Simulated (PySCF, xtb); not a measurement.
One start, two levels: InF2(OH), start shape: T-shaped, trans F/O.

```xyz
5

In    -0.1503    -0.5147    -0.2065
O      0.5072     0.8792     1.2607
H      0.6803     0.5009     2.1370
F     -0.7794    -1.8482    -1.6101
F     -0.2578     0.9829    -1.5811
```
Charge 0, spin multiplicity 1.

With GFN2-xTB in xtb 6.7.1 the first stationary point (minimum) lies 15.8 kcal/mol below the start; the intended bonds are there, in a shape that is trigonal planar; point group Cs.

Question: What does B3LYP-D3(BJ)/def2-SVP with def2 ECPs, restricted, density fitting (PySCF 2.14.0) give from the same start?

Answer: The same connectivity: the first stationary point (minimum) lies 26.5 kcal/mol below the start; the intended bonds are there, in a shape that is trigonal planar; point group Cs.
Distances (Å): In1–O2 1.986, In1–F4 1.957, In1–F5 1.947, O2–H3 0.970; angles (°): O2–In1–F4 122.2, O2–In1–F5 122.1, F4–In1–F5 115.8, In1–O2–H3 110.4.  Bonds are judged by distance (1.2 times the sum of covalent radii, 1.32 for bridging hydrogen, 1.5 where pieces are held stiffly; atoms across a flat four-ring of two O, N, S or halogen bridges, and doubly bridged s-block atoms, are not joined).
